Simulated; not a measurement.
The gradient vanishes at this geometry of [TiH3]+ (point group C3v).

```xyz
4

Ti     0.0000    -0.6717     0.0000
H     -0.6222     0.4197     1.0777
H     -0.6222     0.4197    -1.0777
H      1.2445     0.4197     0.0000
```
Charge +1, spin multiplicity 1.

Task: A frequency calculation with frozen-core CCSD(T)/def2-TZVP, restricted follows. What does it show?

Result: Minimum. Vibrational wavenumbers (cm⁻¹): 198, 198, 291, 1826, 1830, 1830. The log notes that the restricted HF determinant, a minimum among restricted ones, is lowered by spin polarisation, as is common in HF with low-lying triplets, stretched bonds or diradicals. Frozen core orbitals: 5, fewer than the noble-gas cores hold. The multiplicity was held at 1; other spin states were not compared, and one may lie lower.
